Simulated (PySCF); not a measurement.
PySCF was given this input:
```python
from pyscf import gto, scf, cc

mol = gto.Mole()
mol.atom = '''
    O    -1.266836    0.436461   -0.024666
    S    -0.018368   -0.373545    0.019250
    O     1.303571    0.310630   -0.013833
'''
mol.basis = '6-31g'
mol.charge = 0
mol.spin = 2
mol.verbose = 4
mol.build()

mf = scf.UHF(mol)
mf = mf.density_fit(auxbasis='def2-universal-jkfit')
mf.kernel()

mycc = cc.CCSD(mf)
mycc.kernel()
print('E(CCSD) = %.10f' % mycc.e_tot)
```

Task: What does this run give for the coupled-cluster correlation energy (without the perturbative part), number of basis functions, MP2 correlation energy, SCF-reference HOMO energy, nuclear repulsion energy, SCF-reference Mulliken (on the basis functions themselves) charges in atom order?

Result: 
```json
{
 "coupled-cluster correlation energy (without the perturbative part)": "-0.3171 Eh",
 "number_of_basis_functions": "31",
 "MP2 correlation energy": "-0.3180 Eh",
 "SCF-reference HOMO energy": "-11.53 eV",
 "nuclear_repulsion_energy": "104.1485 Eh",
 "SCF-reference Mulliken (on the basis functions themselves) charges in atom order": "O1 -0.56, S2 1.12, O3 -0.56"
}
```

These values belong to the state on which the SCF converged, which isn't shown to be the lowest.
